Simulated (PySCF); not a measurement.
B(H)3(OMe2) (C₂H₉BO), SMILES B.COC (of its parts, which are bonded in the computed structure), neutral, multiplicity 1. The structure is a stationary point at r2SCAN-D4/def2-SVP. The structure was generated by enumeration; whether it is a known compound was not checked.

The numbers are results of r2SCAN-D4/def2-SVP in PySCF, not measurements.

Harmonic wavenumbers (cm⁻¹): 155, 214, 216, 292, 350, 399, 563, 912, 915, 931, 1079, 1148, 1151, 1157, 1173, 1196, 1203, 1261, 1424, 1444, 1447, 1463, 1471, 1480, 2427, 2515, 2550, 3030, 3036, 3138, 3140, 3205, 3205. Rotational constants (GHz): 8.732, 7.943, 4.717; symmetry number 1.

Task: Work out the zero-point energy and the ideal-gas rigid-rotor harmonic-oscillator thermochemistry at 298.15 K and 1 atm.

Result: ZPE = ½ Σ hcν = ½ × 49290 cm⁻¹ = 70.46 kcal/mol. H − E(el) = 74.93 kcal/mol. Entropy in cal/(mol K): translation 38.19, rotation 24.40, vibration 11.58, total 74.17. G − E(el) = 52.81 kcal/mol. Cp = 23.10 cal/(mol K).
